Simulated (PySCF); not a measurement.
Isomers of C7H9FN2.

All values: PBE0/pcSseg-1 (PySCF) at GFN2-xTB geometries, gas phase, one conformer each.

(1) Rank by the highest Hirshfeld charge on any atom, lowest value first.
A. `[CH3:1][CH:2]([CH3:3])[c:4]1[cH:5][n:6][n:7][c:8]([F:9])[cH:10]1` with C1–C2–C4–C5 -63°
B. `[CH3:1][CH2:2][C@@H:3]([F:4])[c:5]1[cH:6][n:7][cH:8][n:9][cH:10]1` with C1–C2–C3–F4 -64°, C2–C3–C5–C6 -102°
C. `[CH3:1][NH:2][NH:3][c:4]1[cH:5][cH:6][c:7]([F:8])[cH:9][cH:10]1` with C1–N2–N3–C4 91°, N2–N3–C4–C5 23°

(2) Rank by dipole moment, highest first.
A. `[CH3:1][CH2:2][C@@H:3]([F:4])[c:5]1[cH:6][n:7][cH:8][n:9][cH:10]1` with C1–C2–C3–F4 -64°, C2–C3–C5–C6 -102°
B. `[CH3:1][NH:2][NH:3][c:4]1[cH:5][cH:6][c:7]([F:8])[cH:9][cH:10]1` with C1–N2–N3–C4 91°, N2–N3–C4–C5 23°
C. `[CH3:1][CH:2]([CH3:3])[c:4]1[cH:5][n:6][n:7][c:8]([F:9])[cH:10]1` with C1–C2–C4–C5 -63°
D. `[CH3:1][NH:2][NH:3][c:4]1[cH:5][cH:6][cH:7][c:8]([F:9])[cH:10]1` with C1–N2–N3–C4 -92°, N2–N3–C4–C5 -23°

(3) Rank by the lowest Hirshfeld charge on any atom, lowest value first.
A. `[CH3:1][CH2:2][C@@H:3]([F:4])[c:5]1[cH:6][n:7][cH:8][n:9][cH:10]1` with C1–C2–C3–F4 -64°, C2–C3–C5–C6 -102°
B. `[CH3:1][CH:2]([CH3:3])[c:4]1[cH:5][n:6][n:7][c:8]([F:9])[cH:10]1` with C1–C2–C4–C5 -63°
C. `[CH3:1][NH:2][NH:3][c:4]1[cH:5][cH:6][c:7]([F:8])[cH:9][cH:10]1` with C1–N2–N3–C4 91°, N2–N3–C4–C5 23°

## Answers

(1) B (+0.078 e), C (+0.117 e), A (+0.140 e).

(2) C (5.50 D), B (4.28 D), D (3.76 D), A (2.65 D).

(3) A (-0.166 e), B (-0.130 e), C (-0.101 e).

All values together:

```
             SMILES  μ (D)  HOMO (eV)  LUMO (eV)  lowest IAO charge (e)  highest IAO charge (e)  lowest Hirshfeld charge (e)  highest Hirshfeld charge (e)
     CNNc1cccc(F)c1   3.76      -5.98      -0.01             -0.316 (C)              +0.304 (C)                   -0.100 (C)                    +0.117 (H)
     CNNc1ccc(F)cc1   4.28      -5.76      -0.22             -0.316 (C)              +0.263 (C)                   -0.101 (F)                    +0.117 (H)
   CC(C)c1cnnc(F)c1   5.50      -6.96      -1.55             -0.415 (C)              +0.398 (C)                   -0.130 (N)                    +0.140 (C)
CC[C@@H](F)c1cncnc1   2.65      -7.43      -1.33             -0.424 (C)              +0.179 (C)                   -0.166 (N)                    +0.078 (C)
```

Conformers: `[CH3:1][NH:2][NH:3][c:4]1[cH:5][cH:6][cH:7][c:8]([F:9])[cH:10]1` with C1–N2–N3–C4 -92°, N2–N3–C4–C5 -23°; `[CH3:1][NH:2][NH:3][c:4]1[cH:5][cH:6][c:7]([F:8])[cH:9][cH:10]1` with C1–N2–N3–C4 91°, N2–N3–C4–C5 23°; `[CH3:1][CH:2]([CH3:3])[c:4]1[cH:5][n:6][n:7][c:8]([F:9])[cH:10]1` with C1–C2–C4–C5 -63°; `[CH3:1][CH2:2][C@@H:3]([F:4])[c:5]1[cH:6][n:7][cH:8][n:9][cH:10]1` with C1–C2–C3–F4 -64°, C2–C3–C5–C6 -102°.

Cost: 4 timed runs behind this (PBE0/pcSseg-1 NMR shielding; inputs of 19 atoms) took 40 s to 1.7 min of wall time each, on one thread of Arm Neoverse N1 (where recorded). Some hosts were shared, so the times are rough.
